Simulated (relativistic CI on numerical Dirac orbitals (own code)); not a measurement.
# Line list: Electric-dipole lines, Rg CIV

Computed by Dirac-Coulomb-Breit CI, orbitals from a KLI potential per configuration, model QED (radiative potential, 1s self-energy scaled to tabulated hydrogen-like ionisation energies up to Z = 110 and extrapolated), unscaled Slater integrals (own radial code, finite nucleus).

Configuration list (outside the closed core 1s2): 2s2 2p4, 2s 2p5, 2p6, 2s2 2p3 3s, 2s2 2p3 3p, 2s2 2p3 3d, 2p5 3s, 2s 2p4 3s, 2p5 3p, 2p5 3d, 2s2 2p3 4s, 2s 2p4 3p, 2s2 2p3 4p, 2s2 2p2 3s2, 2s2 2p3 4d, 2s2 2p3 4f. Levels of other configurations are missing.

```csv
λ vac (nm),Lower,Upper,A (s⁻¹),E lower (Ry),E upper (Ry)
0.03805,2s2 2p4 3P_2 [1],2s2 2p3 3d 3P°_1 [92],1.12e+16,0.00,2395.01
0.03806,2s2 2p4 1S_0 [2],2s2 2p3 3d 3D°_1 [94],1.14e+16,8.58,2403.05
0.03806,2s2 2p4 3P_2 [1],2s2 2p3 3d 3D°_2 [91],1.10e+16,0.00,2394.46
0.03807,2s2 2p4 3P_2 [1],2s2 2p3 3d 3F°_3 [90],1.04e+16,0.00,2393.91
0.04144,2s2 2p4 3P_2 [1],2s 2p4 3p 3D°_3 [63],3.93e+15,0.00,2198.98
0.04153,2s2 2p4 3P_2 [1],2s2 2p3 4d 3D°_3 [55],3.88e+15,0.00,2194.07
0.05457,2s2 2p4 3P_1 [3],2s2 2p3 3d 3P°_2 [116],4.28e+15,776.32,2446.16
0.05460,2s2 2p4 1D_2 [4],2s2 2p3 3d 3F°_3 [114],4.93e+15,777.05,2446.00
0.05477,2s2 2p4 3P_1 [3],2s2 2p3 3d 3S°_1 [109],8.04e+15,776.32,2440.15
0.05478,2s2 2p4 3P_1 [3],2s2 2p3 3d 3D°_2 [108],5.99e+15,776.32,2439.95
0.05478,2s2 2p4 1D_2 [4],2s2 2p3 3d 1F°_3 [111],9.04e+15,777.05,2440.55
0.05479,2s2 2p4 1D_2 [4],2s2 2p3 3d 1D°_2 [110],6.97e+15,777.05,2440.36
0.05480,2s2 2p4 3P_1 [3],2s 2p4 3p 3P°_2 [105],3.87e+15,776.32,2439.25
0.05486,2s2 2p4 3P_2 [1],2s2 2p3 3d 3D°_3 [24],1.26e+16,0.00,1661.15
0.05491,2s2 2p4 3P_2 [1],2s2 2p3 3d 3D°_2 [23],5.58e+15,0.00,1659.60
0.05508,2s2 2p4 1S_0 [2],2s2 2p3 3d 1P°_1 [25],7.81e+15,8.58,1663.17
0.10809,2s2 2p4 3P_2 [1],2s 2p5 1P°_1 [6],1.46e+15,0.00,843.06
0.10828,2s2 2p3 3s 3P°_2 [7],2s 2p4 3s 3P_2 [65],1.37e+15,1358.73,2200.29
0.10861,2s2 2p3 3p 3D_2 [9],2s 2p4 3p 3D°_2 [73],1.51e+15,1375.31,2214.33
0.10964,2s2 2p4 3P_2 [1],2s 2p5 3P°_2 [5],8.41e+14,0.00,831.12
0.15370,2s2 2p3 3p 3D_3 [12],2s2 2p3 4d 3F°_4 [53],7.99e+14,1600.08,2192.97
0.15681,2s2 2p3 3d 3D°_2 [17],2s2 2p3 4f 3F_3 [57],1.31e+15,1614.41,2195.53
0.15695,2s2 2p3 3d 3F°_3 [19],2s2 2p3 4f 3G_4 [58],1.63e+15,1615.12,2195.73
0.16686,2s2 2p3 3d 3F°_4 [22],2s2 2p3 4f 3G_5 [68],1.62e+15,1658.09,2204.23
0.16730,2s2 2p3 3d 3D°_2 [23],2s2 2p3 4f 3F_3 [69],1.32e+15,1659.60,2204.28
0.16782,2s2 2p3 3d 3D°_3 [24],2s2 2p3 4f 3F_4 [67],1.44e+15,1661.15,2204.16
0.16825,2s2 2p3 3d 1P°_1 [25],2s2 2p3 4f 1D_2 [70],1.29e+15,1663.17,2204.78
0.37757,2s2 2p3 3s 3P°_2 [7],2s2 2p3 3p 3D_3 [12],1.32e+14,1358.73,1600.08
0.37999,2s2 2p3 3p 3D_2 [9],2s2 2p3 3d 3F°_3 [19],9.59e+13,1375.31,1615.12
0.92417,2s2 2p3 4s 3P°_2 [27],2s2 2p3 4p 3D_3 [43],3.11e+13,2070.12,2168.72
```

Terms are leading LS components. Brackets give the number of a level in order of energy, since labels repeat. The list gives strong lines, with weight on those to low levels, without lines whose two gauges differ by over a factor of 2.5, among the lowest 200 of 291 levels, so that lines to higher ones, which can be the strongest, are missing. Levels whose partners in the same complex of configurations lie outside the list can be far off, and so can their lines. Rates are taken at the computed energies, electric ones in the length gauge.

At this charge energies of transitions that change n are usually good to better than 1 %, and those within a shell (Δn = 0) to a few per cent.

LS names give the leading component of a level, which can be under half, so a name can repeat, a term be missing and a line seem to break the LS rules.

Cost: the run behind this needed 0.6 s on one thread (processor not recorded).
